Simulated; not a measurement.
Kinetic energies: the exact non-interacting value of the Kohn-Sham orbitals and orbital-free approximations, as 100 (|E| - |E exact|)/|E exact|, negative where the magnitude is too small. Species: Ge28+ [He] 2s2; In19+ [Ar] 3d10 4s2; Se4+ [Ar] 3d10 4s2. Calculated with a radial shooting solver on a logarithmic mesh with Libxc functionals: non-relativistic Kohn-Sham, PBE, spin-polarised, spherical densities, point nucleus. Every spin shell is full or empty, so the densities are truly spherical. Functionals are evaluated on that one density, not self-consistently.

functional         Ge28+    In19+     Se4+
exact (hartree)  1230.31  5593.14  2395.98
Thomas-Fermi      -11.21    -5.40    -6.03
von Weizsacker    -13.42   -56.76   -52.59
TF + vW           +75.37   +37.84   +41.38
TF + vW/9          -1.59    -0.59    -0.76
TF + vW/5          +6.11    +3.25    +3.45
LC94               -1.53    +0.15    0.00
APBEK              -1.49    +0.21    +0.08
revAPBEK           -0.75    +0.40    +0.30
Thakkar            -1.37    -0.46    -0.50
LKT               +47.99   +20.26   +22.36
PG1               +40.94   +16.00   +17.69
Ernzerhof          +0.32    -0.28    -0.40

Run times: 3 timed runs behind this took 0.06 to 0.15 s of wall time each, on one thread (processor not recorded).
